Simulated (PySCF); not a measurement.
C2H4F2OSi.
Structure used (PBE0-D3(BJ)/def2-SVP), in Å, numbered top down from 1:
```xyz
10
C2H4F2OSi angstrom
C      1.9658   -0.3874    0.0085
C      0.7781    0.1984    0.1210
O     -0.3324   -0.2862   -0.5031
Si    -1.9051    0.0854   -0.2303
F     -2.4632   -0.7329    1.0337
F     -2.0138    1.6421    0.1621
H      2.8300    0.0454    0.5127
H      2.0929   -1.2960   -0.5836
H      0.6241    1.1129    0.7060
H     -2.6954   -0.2256   -1.4248
```

Method: PySCF 2.14.0, PBE0-D3(BJ)/def2-SVP geometry optimisation, gas phase.

Masses are those of the commonest isotopes; rigid-rotor values at the optimised geometry. The values belong to one conformer with, in the numbering `[CH2:1]=[CH:2][O:3][SiH:4]([F:5])[F:6]`, C1–C2–O3–Si4 165°, C2–O3–Si4–F5 -81°.

(1) Give the principal moments of inertia and the rotational constants in cm⁻¹.

(2) What kind of rotor is it?

(3) Is it planar, by Δ = Ic − Ia − Ib?

(4) List the rotational levels J(Ka,Kc) to J = 3 (MHz).

(5) Predict some low-J microwave lines.

Answers

(1) Ia = 89.50, Ib = 294.03, Ic = 335.31 u·Å²; 505379 MHz·u·Å²/I gives 5647, 1719 and 1507 MHz, that is A = 0.18836, B = 0.05733, C = 0.05028 cm⁻¹.

(2) An asymmetric top. Ray's parameter κ = (2B − A − C)/(A − C) = -0.898; −1 is the prolate and +1 the oblate limit.

(3) Not planar: Δ = Ic − Ia − Ib = -48.23 u·Å². For a rigid frame Δ = −2 Σ m c², so Σ m c² = 24.11 u·Å² lies off the ab plane: 5.29 from hydrogen and 18.83 from heavier atoms. The atom farthest from that plane is 1.75 Å away.

(4) Above 0(0,0):
J = 1: 1(0,1) 3226, 1(1,1) 7154, 1(1,0) 7366
J = 2: 2(0,2) 9670, 2(1,2) 13394, 2(1,1) 14029, 2(2,1) 25813, 2(2,0) 25822
J = 3: 3(0,3) 19314, 3(1,3) 22750, 3(1,2) 24019, 3(2,2) 35491, 3(2,1) 35533, 3(3,1) 55666, 3(3,0) 55666

(5) The dipole components are |μa| = 0.49 D, |μb| = 0.30 D, |μc| = 0.62 D. The squared components, which scale the intensities, stand as 0.63 : 0.23 : 1.00 (a : b : c). Some lines, for components of 0.1 D or more:

```tsv
type	branch	J(Ka,Kc)	MHz	lower level (cm⁻¹)
a	Q	3(1,2) ← 3(1,3)	1269	0.759
b	R	2(0,2) ← 1(1,1)	2516	0.239
c	Q	3(1,3) ← 3(0,3)	3436	0.644
c	Q	2(1,2) ← 2(0,2)	3725	0.323
c	Q	1(1,1) ← 1(0,1)	3928	0.108
b	R	3(0,3) ← 2(1,2)	5920	0.447
c	R	1(1,0) ← 0(0,0)	7366	0.000
a	R	3(1,3) ← 2(1,2)	9356	0.447
a	R	3(2,2) ← 2(2,1)	9678	0.861
a	R	3(2,1) ← 2(2,0)	9711	0.861
c	Q	2(2,1) ← 2(1,1)	11784	0.468
b	Q	2(2,1) ← 2(1,2)	12419	0.447
b	R	3(1,3) ← 2(0,2)	13080	0.323
c	R	2(2,0) ← 1(1,0)	18456	0.246
c	R	2(2,1) ← 1(1,1)	18659	0.239
c	R	3(2,2) ← 2(1,2)	22097	0.447
b	R	3(2,1) ← 2(1,2)	22138	0.447
```

Whether it is a minimum is left open (no frequencies). These are rigid-rotor constants of the computed structure; measured ground-state constants (B0) also hold zero-point vibration.

The run took 29 s on one thread of an Arm Neoverse V2, on a shared host. These figures are those of the optimisation.
